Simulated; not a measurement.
Nudged elastic band run: CH$_{4}$Cl$_{2}$Si

Input:

```yaml
crystal:
  periodic: [false, false, false]
  atoms:
    - { symbol: Si, position_ang: [0.07672, 0.017134, 0.219752] }
    - { symbol: H, position_ang: [-0.230871, -0.161214, 1.674011] }
    - { symbol: Cl, position_ang: [2.137343, 0.217334, 0.029975] }
    - { symbol: C, position_ang: [-0.764636, 1.498469, -0.544742] }
    - { symbol: H, position_ang: [-1.866304, 1.385237, -0.488953] }
    - { symbol: H, position_ang: [-0.473303, 2.425472, -0.010061] }
    - { symbol: H, position_ang: [-0.47334, 1.598116, -1.60907] }
    - { symbol: Cl, position_ang: [-0.528709, -1.707348, -0.771013] }
basis:
  gaussian: { orbitals: def2-SVP }
hamiltonian:
  xc: pbe
  dispersion: d4
neb:
  order_check: false
  images: 5
  f_tol: 0.03
  max_iterations: 60
  final_atoms:
    - { symbol: Si, position_ang: [-0.65700875, -0.11186558, 0.43717626] }
    - { symbol: H, position_ang: [1.10585539, -0.11659827, 1.35255511] }
    - { symbol: Cl, position_ang: [2.25823692, 0.29345863, 0.72004075] }
    - { symbol: C, position_ang: [-0.91876893, 1.46595382, -0.58868301] }
    - { symbol: H, position_ang: [-1.99951755, 1.55259958, -0.83964086] }
    - { symbol: H, position_ang: [-0.61858286, 2.36555844, -0.01374076] }
    - { symbol: H, position_ang: [-0.3578307, 1.43213695, -1.54549952] }
    - { symbol: Cl, position_ang: [-0.93548352, -1.60804357, -1.02230898] }
  initial_path:
    images:
      - { positions_ang: [[0.07672, 0.017134, 0.219752], [-0.230871, -0.161214, 1.674011], [2.137343, 0.217334, 0.029975], [-0.764636, 1.498469, -0.544742], [-1.866304, 1.385237, -0.488953], [-0.473303, 2.425472, -0.010061], [-0.47334, 1.598116, -1.60907], [-0.528709, -1.707348, -0.771013]] }
      - { positions_ang: [[0.05124249, 0.01179003, 0.1476454], [0.06607877, -0.1046278, 1.62488524], [2.17951897, 0.14680564, 0.20531456], [-0.80336716, 1.50676256, -0.57239521], [-1.88844681, 1.34603778, -0.61693619], [-0.60374607, 2.38750335, 0.04453128], [-0.43859747, 1.69753439, -1.58582495], [-0.68578272, -1.71860595, -0.74732114]] }
      - { positions_ang: [[0.02576499, 0.00644605, 0.0755388], [0.36302854, -0.04804159, 1.57575948], [2.22169494, 0.07627728, 0.38065412], [-0.84209833, 1.51505611, -0.60004842], [-1.91058962, 1.30683856, -0.74491938], [-0.73418914, 2.34953469, 0.09912356], [-0.40385494, 1.79695279, -1.56257989], [-0.84285643, -1.7298639, -0.72362927]] }
      - { positions_ang: [[0.00028748, 0.00110208, 0.0034322], [0.6599783, 0.00854461, 1.52663372], [2.26387091, 0.00574892, 0.55599369], [-0.88082949, 1.52334967, -0.62770163], [-1.93273243, 1.26763935, -0.87290257], [-0.86463221, 2.31156604, 0.15371584], [-0.3691124, 1.89637118, -1.53933484], [-0.99993015, -1.74112186, -0.69993741]] }
      - { positions_ang: [[-0.21881126, -0.03655381, 0.14801355], [0.808604, -0.03316968, 1.46860752], [2.26199291, 0.10165216, 0.61067604], [-0.89347597, 1.50421772, -0.61469542], [-1.95499414, 1.36262609, -0.86181533], [-0.78261576, 2.32956351, 0.09789698], [-0.36535184, 1.74162644, -1.54138973], [-0.97844794, -1.69676243, -0.8073946]] }
      - { positions_ang: [[-0.43791001, -0.07420969, 0.29259491], [0.95722969, -0.07488398, 1.41058131], [2.26011492, 0.19755539, 0.6653584], [-0.90612245, 1.48508577, -0.60168922], [-1.97725584, 1.45761284, -0.8507281], [-0.70059931, 2.34756097, 0.04207811], [-0.36159127, 1.58688169, -1.54344462], [-0.95696573, -1.652403, -0.91485179]] }
      - { positions_ang: [[-0.65700875, -0.11186558, 0.43717626], [1.10585539, -0.11659827, 1.35255511], [2.25823692, 0.29345863, 0.72004075], [-0.91876893, 1.46595382, -0.58868301], [-1.99951755, 1.55259958, -0.83964086], [-0.61858286, 2.36555844, -0.01374076], [-0.3578307, 1.43213695, -1.54549952], [-0.93548352, -1.60804357, -1.02230898]] }
```

Launched with:

```bash
$ dft run input.yaml --threads 2 --pin off --max-ram 3072MiB --backend cpu --events-out ev --progress --plain --runs-dir out
```

Output, in part (warnings, iteration lines, the closing report on the highest movable image, with atoms numbered from 0):

```
NEB end point (image 0): max|allowed force component| = 8.509e-3 eV/Å (the criterion of neb.relax_end_points is 1.000e-2)
NEB end point (image 6): max|allowed force component| = 1.306e-2 eV/Å (the criterion of neb.relax_end_points is 1.000e-2)
NEB iter   1: max|band force component| = 3.817e0 eV/Å  barrier→ = 2.8742 eV  barrier← = 0.2096 eV  Δτ_max = 0.2000 Å  (185 SCF iters)
NEB iter   2: max|band force component| = 1.296e0 eV/Å  barrier→ = 2.6976 eV  barrier← = 0.0330 eV  Δτ_max = 0.2000 Å  (152 SCF iters)
NEB iter   3: max|band force component| = 1.115e0 eV/Å  barrier→ = 2.6826 eV  barrier← = 0.0180 eV  Δτ_max = 0.1619 Å  (141 SCF iters)
NEB iter   4: max|band force component| = 3.314e-1 eV/Å  barrier→ = 2.6725 eV  barrier← = 0.0080 eV  CI = image 5  Δτ_max = 0.0734 Å  (137 SCF iters)
NEB iter   5: max|band force component| = 1.728e-1 eV/Å  barrier→ = 2.6774 eV  barrier← = 0.0129 eV  CI = image 5  Δτ_max = 0.0190 Å  (140 SCF iters)
NEB iter   6: max|band force component| = 5.917e-2 eV/Å  barrier→ = 2.6771 eV  barrier← = 0.0125 eV  CI = image 5  Δτ_max = 0.0098 Å  (142 SCF iters)
NEB iter   7: max|band force component| = 2.571e-2 eV/Å  barrier→ = 2.6771 eV  barrier← = 0.0125 eV  CI = image 5  Δτ_max = 0.0000 Å  (283 SCF iters)
Total energy: -33998.61206944 eV, -1249.4259484650 hartree
Atom 0 at    -0.561516    -0.096932     0.427443 Å, force    -0.000004     0.006993    -0.002981 eV/Å
Atom 1 at     0.934917    -0.123375     1.356364 Å, force    -0.004431     0.000401    -0.002549 eV/Å
Atom 2 at     2.144165     0.293260     0.606893 Å, force     0.001160    -0.000232     0.000239 eV/Å
Atom 3 at    -0.894275     1.474440    -0.576512 Å, force     0.008242    -0.004927     0.001487 eV/Å
Atom 4 at    -1.980424     1.534019    -0.803663 Å, force    -0.001345     0.001091     0.001292 eV/Å
Atom 5 at    -0.601585     2.373841     0.001493 Å, force    -0.001577     0.000052     0.000756 eV/Å
Atom 6 at    -0.343984     1.457514    -1.539018 Å, force    -0.002975     0.000910     0.001409 eV/Å
Atom 7 at    -0.820399    -1.639567    -0.973102 Å, force     0.000931    -0.004287     0.000346 eV/Å
Dipole moment:    -0.315530     0.285814     0.026714 e Å
```

The run converged. A vibrational analysis at the climbing image gives one clearly imaginary mode, 222i cm⁻¹: a first-order saddle point. The orbitals stay closed-shell, which can raise the energy where a bond breaks towards radicals; this wasn't checked here.

Final band (atoms are numbered from 1 in the order of the input):

```json
{"image": "0", "path coordinate (Å)": "0.00", "energy (eV)": "0.00", "Si1–H2 (Å)": "1.50", "Si1–Cl3 (Å)": "2.08", "H2–Cl3 (Å)": "2.91"}
{"image": "1", "path coordinate (Å)": "0.37", "energy (eV)": "0.07", "Si1–H2 (Å)": "1.49", "Si1–Cl3 (Å)": "2.08", "H2–Cl3 (Å)": "2.77"}
{"image": "2", "path coordinate (Å)": "0.73", "energy (eV)": "0.49", "Si1–H2 (Å)": "1.48", "Si1–Cl3 (Å)": "2.12", "H2–Cl3 (Å)": "2.45"}
{"image": "3", "path coordinate (Å)": "1.10", "energy (eV)": "1.46", "Si1–H2 (Å)": "1.48", "Si1–Cl3 (Å)": "2.27", "H2–Cl3 (Å)": "2.10"}
{"image": "4", "path coordinate (Å)": "1.46", "energy (eV)": "2.42", "Si1–H2 (Å)": "1.56", "Si1–Cl3 (Å)": "2.51", "H2–Cl3 (Å)": "1.79"}
{"image": "5", "path coordinate (Å)": "1.83", "energy (eV)": "2.68", "Si1–H2 (Å)": "1.76", "Si1–Cl3 (Å)": "2.74", "H2–Cl3 (Å)": "1.48"}
{"image": "6", "path coordinate (Å)": "2.12", "energy (eV)": "2.66", "Si1–H2 (Å)": "1.99", "Si1–Cl3 (Å)": "2.96", "H2–Cl3 (Å)": "1.38"}
```

Time of the run: 58 s on 2 threads of Arm Neoverse V2, on a shared host, peak memory 0.13 GiB.
